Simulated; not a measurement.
C₁₀H₁₈CoO₆⁺, that is trans-Co(H2O)2(acac)2 with one electron fewer. The state is a quintet with charge 1. Geometry r2SCAN-D4/def2-SVP, that of the neutral quartet; atoms count from 1.

```tsv
atom	x (Å)	y (Å)	z (Å)
Co1	0.000	0.001	0.000
O2	-0.441	-2.095	-0.538
H3	-1.388	-2.000	-0.343
H4	-0.074	-2.439	0.292
O5	0.441	2.096	0.539
H6	0.075	2.441	-0.292
H7	1.388	2.001	0.344
O8	0.505	-0.741	1.796
C9	-0.124	-0.522	2.880
C10	0.631	-0.827	4.150
C11	-1.450	-0.044	2.960
C12	-2.271	0.203	1.839
C13	-3.700	0.639	2.050
O14	-1.905	0.071	0.628
H15	0.030	-0.677	5.057
H16	0.996	-1.866	4.116
H17	1.526	-0.183	4.196
H18	-1.883	0.097	3.952
H19	-3.989	0.675	3.109
H20	-4.373	-0.043	1.506
H21	-3.837	1.637	1.601
O22	-0.505	0.739	-1.797
C23	0.123	0.517	-2.881
C24	-0.635	0.816	-4.151
C25	1.449	0.043	-2.960
C26	2.272	-0.200	-1.839
C27	3.702	-0.630	-2.049
O28	1.905	-0.067	-0.628
H29	-0.033	0.668	-5.058
H30	-1.526	0.168	-4.196
H31	-1.005	1.854	-4.119
H32	1.883	-0.100	-3.952
H33	3.989	-0.676	-3.108
H34	3.848	-1.621	-1.589
H35	4.373	0.063	-1.516
```

Single mean-field runs in def2-TZVP are fitted with def2-universal-jkfit.

Problem. Estimate the Mulliken populations of the heavy atoms from the PBE0/def2-TZVP orbitals of the program.

Solution. 
```json
{"atom": "Co1", "charge (e)": "0.64", "spin (α − β)": "3.00", "d electrons": "7.23"}
{"atom": "O2", "charge (e)": "-0.52", "spin (α − β)": "0.05", "d electrons": "–"}
{"atom": "O5", "charge (e)": "-0.52", "spin (α − β)": "0.05", "d electrons": "–"}
{"atom": "O8", "charge (e)": "-0.40", "spin (α − β)": "0.17", "d electrons": "–"}
{"atom": "C9", "charge (e)": "0.36", "spin (α − β)": "-0.04", "d electrons": "–"}
{"atom": "C10", "charge (e)": "-0.37", "spin (α − β)": "0.01", "d electrons": "–"}
{"atom": "C11", "charge (e)": "-0.36", "spin (α − β)": "0.19", "d electrons": "–"}
{"atom": "C12", "charge (e)": "0.36", "spin (α − β)": "-0.04", "d electrons": "–"}
{"atom": "C13", "charge (e)": "-0.37", "spin (α − β)": "0.01", "d electrons": "–"}
{"atom": "O14", "charge (e)": "-0.40", "spin (α − β)": "0.17", "d electrons": "–"}
{"atom": "O22", "charge (e)": "-0.40", "spin (α − β)": "0.17", "d electrons": "–"}
{"atom": "C23", "charge (e)": "0.36", "spin (α − β)": "-0.04", "d electrons": "–"}
{"atom": "C24", "charge (e)": "-0.37", "spin (α − β)": "0.01", "d electrons": "–"}
{"atom": "C25", "charge (e)": "-0.36", "spin (α − β)": "0.19", "d electrons": "–"}
{"atom": "C26", "charge (e)": "0.36", "spin (α − β)": "-0.04", "d electrons": "–"}
{"atom": "C27", "charge (e)": "-0.37", "spin (α − β)": "0.01", "d electrons": "–"}
{"atom": "O28", "charge (e)": "-0.40", "spin (α − β)": "0.17", "d electrons": "–"}
```
Mulliken values depend strongly on the basis.

Problem. Where does the spin sit?

Solution. Summed by element: Co 3.00, O 0.77, H -0.02, C 0.25, of 4 unpaired in all. Largest on single atoms: Co1 3.00, C25 0.19, C11 0.19.

Problem. And the Mayer bond orders between heavy atoms (over 0.3)?

Solution. Co1–O2 0.35 (2.21 Å); Co1–O5 0.35 (2.21 Å); Co1–O8 0.56 (2.01 Å); Co1–O14 0.56 (2.01 Å); Co1–O22 0.56 (2.01 Å); Co1–O28 0.56 (2.01 Å); O8–C9 1.38 (1.27 Å); C9–C10 1.00 (1.51 Å); C9–C11 1.33 (1.41 Å); C11–C12 1.33 (1.41 Å); C12–C13 1.00 (1.51 Å); C12–O14 1.38 (1.27 Å); O22–C23 1.38 (1.27 Å); C23–C24 1.00 (1.51 Å); C23–C25 1.33 (1.41 Å); C25–C26 1.33 (1.41 Å); C26–C27 1.00 (1.51 Å); C26–O28 1.38 (1.27 Å).
